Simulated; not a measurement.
Isoelectronic series with 13 electrons, all held in the configuration [Ne] 3s2 3p1, which need not be the ground one along the series. Method: scalar-relativistic Kohn-Sham, r2SCAN, spin-polarised, spherical densities, finite nucleus; open shells are filled with parallel spins first (spin-orbit coupling, left out, can overturn this in heavy ions); meta-GGA in the generalised Kohn-Sham scheme; Fermi nuclear charge, rms radius of each element as measured or else 0.836 A^(1/3) + 0.57 fm; computed with a radial shooting solver on a logarithmic mesh with Libxc functionals. Total energies (hartree) and mean radii <r> (bohr) (* marks an orbital that is empty in some or all of the ions):

ion     E (hartree)   3d up*  3p down*   3p up  3s down    3s up  2p down
Nd47+    -7445.3800   0.2045    0.2328  0.2326   0.2399   0.2396  0.08718
Er55+    -9797.7436   0.1760    0.2002  0.2001   0.2053   0.2051  0.07540
Os63+   -12541.1549   0.1543    0.1751  0.1750   0.1781   0.1780  0.06618
Po71+   -15717.6105   0.1372    0.1551  0.1550   0.1561   0.1561  0.05874
U79+    -19383.0288   0.1233    0.1387  0.1387   0.1378   0.1377  0.05259
Fm87+   -23617.0996   0.1118    0.1250  0.1250   0.1220   0.1220  0.04740
Hs95+   -28530.2893   0.1022    0.1134  0.1134   0.1081   0.1081  0.04296
Lv103+  -34284.0428  0.09390    0.1033  0.1034  0.09565  0.09568  0.03911

Run times: 8 timed runs behind this needed 0.1 to 3.7 s of wall time each (median 0.1 s), on one thread of Intel Xeon Platinum 8375C. The hosts were shared with other jobs, which can slow a run.
